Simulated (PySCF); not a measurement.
**Atomic charges by several schemes**

Species: C4H12SSi.
Cartesian coordinates in Å at the PBE0-D3(BJ)/def2-SVP level; atoms count from 1:
```
atom  x, y, z in Å
C1    -3.488   -0.164   -0.427
C2    -2.183    0.253    0.235
C3    -0.947   -0.340   -0.444
Si4    0.674    0.167    0.360
S5     2.265   -0.774   -0.727
C6     3.698   -0.119    0.188
H7    -4.359    0.274    0.083
H8    -3.520    0.157   -1.480
H9    -3.609   -1.260   -0.413
H10   -2.199   -0.047    1.297
H11   -2.110    1.354    0.238
H12   -0.909   -0.038   -1.506
H13   -0.999   -1.443   -0.442
H14    0.715   -0.251    1.799
H15    0.846    1.656    0.330
H16    3.682   -0.438    1.240
H17    3.741    0.978    0.134
H18    4.597   -0.531   -0.291
```

Density: PBE0/pcSseg-1 (PySCF); schemes: Mulliken, IAO, Hirshfeld and ESP-fitted. Geometry: PBE0-D3(BJ)/def2-SVP, one conformer, isolated molecule.

**Question.** Give the atomic charges in each scheme.

**Answer.** In e; atoms taken as equivalent share a row and are averaged (×n: the atom named and its like, n in all):

```
       atom                  environment  Mulliken     IAO  Hirshfeld  ESP-fitted
         C1                methyl carbon    -0.268  -0.405     -0.113      -0.378
         C2             chain CH2 carbon    -0.296  -0.235     -0.061      +0.228
         C3  sp3 carbon bound to silicon    -0.547  -0.533     -0.154      -0.257
        Si4                 SiH2 silicon    +0.613  +0.683     +0.304      +0.259
         S5    sulfur bonded to C and Si    -0.309  -0.180     -0.105      -0.267
         C6              S-methyl carbon    -0.413  -0.492     -0.114      -0.339
   H7/H8/H9              methyl hydrogen    +0.114  +0.135     +0.039      +0.088
    H10/H11           methylene hydrogen    +0.126  +0.129     +0.036      -0.013
    H12/H13           methylene hydrogen    +0.151  +0.146     +0.040      +0.099
    H14/H15                Si–H hydrogen    -0.075  -0.132     -0.085      -0.067
H16/H17/H18              methyl hydrogen    +0.158  +0.157     +0.047      +0.150
```

Mean size of the charges over all atoms: IAO 0.234 e, Mulliken 0.220 e, ESP-fitted 0.155 e, Hirshfeld 0.080 e. Each set sums to the total charge, 0, to within 0.001 e. The ESP scheme fits charges at the nuclei, held to the total charge, to the electrostatic potential on points at 1.4 to 2.0 times the van der Waals radii. The IAO scheme projects the occupied orbitals on a minimal set of polarised atomic orbitals and counts the electrons in each atom's part of it.

Some averages cover members that differ in this geometry: H16/H17/H18, ESP-fitted +0.138 to +0.174 e.

Lowest charge. The schemes don't all agree: Mulliken C3 (-0.547); IAO C3 (-0.533); Hirshfeld C3 (-0.154); ESP-fitted C1 (-0.378).

Highest charge. All schemes agree: Mulliken Si4 (+0.613); IAO Si4 (+0.683); Hirshfeld Si4 (+0.304); ESP-fitted Si4 (+0.259).

**Question.** How many electrons does the Hirshfeld scheme count on C2?

**Answer.** Z − q = 6 − (-0.061) = 6.061.

**Question.** How closely do the schemes follow one another over all atoms?

**Answer.** Correlation coefficient and root-mean-square difference: Mulliken with IAO 0.98, 0.057 e; IAO with Hirshfeld 0.96, 0.191 e; Mulliken with Hirshfeld 0.95, 0.175 e; IAO with ESP-fitted 0.80, 0.177 e; Hirshfeld with ESP-fitted 0.76, 0.128 e; Mulliken with ESP-fitted 0.76, 0.175 e.

**Question.** Sum the charges by element, for elements with more than one atom.

**Answer.** 
| element | atoms | Mulliken | IAO | Hirshfeld | ESP-fitted |
| --- | --- | --- | --- | --- | --- |
| C | 4 | -1.524 | -1.665 | -0.442 | -0.745 |
| H | 12 | +1.220 | +1.162 | +0.243 | +0.753 |

These values come from a run that also computed NMR shieldings. On one thread of an x86-64 server (shared host), this took 29 s.
